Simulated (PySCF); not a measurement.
Cl2Se, charge -1, doublet, at a GFN2-xTB geometry (a state made from the parent by changing its charge; the spin is typed, not shown lowest) (in this run its highest filled SCF level lies above zero, so its values depend strongly on the basis, on diffuse functions most of all); PySCF with M06L/def2-SV(P).

A correct input:

Here is a job for PySCF.
```python
from pyscf import gto, scf, dft

mol = gto.M(
    atom='''
Se
Cl 1 2.141002
Cl 1 2.706219 2 91.948772
''',
    basis='def2-sv(p)',
    charge=-1,
    spin=1,
    verbose=5,
)

mf = dft.UKS(mol)
mf.xc = 'm06l'
mf.kernel()
```

It converges to -3321.35181 Eh.

Edit:
```diff
     charge=-1,
-    spin=1,
 )
```

Problem. What does the program do after this edit?

Solution. spin was left out for an open shell. The program stops before any SCF cycle: `RuntimeError: Electron number 69 and spin 0 are not consistent`.

Edit:
```diff
 Cl 1 2.141002
-Cl 1 2.706219 2 91.948772
+Cl 1 91.948772 2 2.706219
 ''',
```

Problem. Predict the outcome of the edited job.

Solution. Distance and angle are swapped in row 3. The run doesn't converge: `SCF not converged.`.

Edit:
```diff
 Cl 1 2.141002
-Cl 1 2.706219 2 91.948772
+Cl 1 2.706219 1 91.948772
 ''',
```

Problem. Predict the outcome of the edited job.

Solution. Row 3 names one atom for both the bond and the angle. The program stops before any SCF cycle: `numpy.linalg.LinAlgError: A singular matrix detected: slice(s) [0] are singular.`.

Edit:
```diff
 mf = dft.UKS(mol)
-mf.xc = 'm06l'
+mf.XC = 'm06l'
 mf.kernel()
```

Problem. What happens when this is run?

Solution. The functional was set on a name that is no attribute, so the default LDA ran. The run ends without an error, but with the wrong result: -3315.03981 Eh against -3321.35181 Eh for the correct input (6.31 Eh). Signs: functional in use LDA,VWN in place of m06l.
